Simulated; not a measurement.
**Worked example: C4H7F + GeH2F2 → C3H4F2 + GeH2(CH3)F**

Species: C4H7F `C/C=C(/C)F`, singlet; GeH2F2 (difluorogermane) `[F][GeH2][F]`, singlet; C3H4F2 `C/C(F)=C/F`, singlet; GeH2(CH3)F, singlet. The partners trade CH3 for F: C–CH3 and Ge–F bonds give way to C–F and Ge–CH3.

Shapes, held fixed at every level: PBE0-D4/def2-TZVP. Programs: an electronic-structure code. Electronic energies: no zero-point or thermal term.

At CCSD(T)/def2-TZVPP; 1 Eh = 2625.50 kJ/mol:

```
   species   energy (Eh)
     C4H7F   -256.069379
    GeH2F2  -2276.361072
    C3H4F2   -315.952631
GeH2(CH3)F  -2216.425991
```

Question: Work out ΔE of the reaction at this level.

Answer: 
1. Products less reactants: (-315.952631) + (-2216.425991) − [(-256.069379) + (-2276.361072)] = 0.051829 Eh = +136.1 kJ/mol.

Other levels give +132.0 (B3LYP-D4/def2-TZVPP) to +145.3 kJ/mol (MP2/def2-TZVPP). No measured value is set beside it here. Relativity is left out for Ge. Outer-core shells of Ge are correlated, in sets that cover them unevenly.

Run times: 23 timed runs behind this (inputs of 5 to 12 atoms) needed 1.9 s to 1.9 min of wall time each (median 4.2 s), on 2 to 4 threads of Intel Xeon 6975P-C (where recorded). Some hosts were shared with other jobs. The program was a development build.
